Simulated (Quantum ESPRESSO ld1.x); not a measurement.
Results of a calculation; reference values are marked as such.
Problem. The aim is the radium ion Ra2+ in [Rn]. This ld1.x (Quantum ESPRESSO 7.5) run was made with `OMP_NUM_THREADS=1 ld1.x < ld1.in > ld1.out`. Can the result be used? Name any fault.

```
 &input
    zed=88.0,
    iswitch=1,
    rel=3,
    dft='BLYP',
    config='[Rn]',
    prefix='ld1',
    max_out_wfc=37,
    file_charge='ld1.rho',
 /
```

Output (excerpt):

```
     Program LD1 v.7.5 starts

 %%%%%%%%%%%%%%%%%%%%%%%%%%%%%%%%%%%%%%%%%%%%%%%%%%%%%%%%%%%%%%%%%%%%%%%%%%%%%%
     Error in routine ld1_readin (1):
     wrong rel
 %%%%%%%%%%%%%%%%%%%%%%%%%%%%%%%%%%%%%%%%%%%%%%%%%%%%%%%%%%%%%%%%%%%%%%%%%%%%%%

     stopping ...
```

Solution. No (refused). The line at issue: rel=3. The program stops in ld1_readin with "wrong rel": rel takes 0, 1 or 2. The sound input gives -24974.930 hartree.
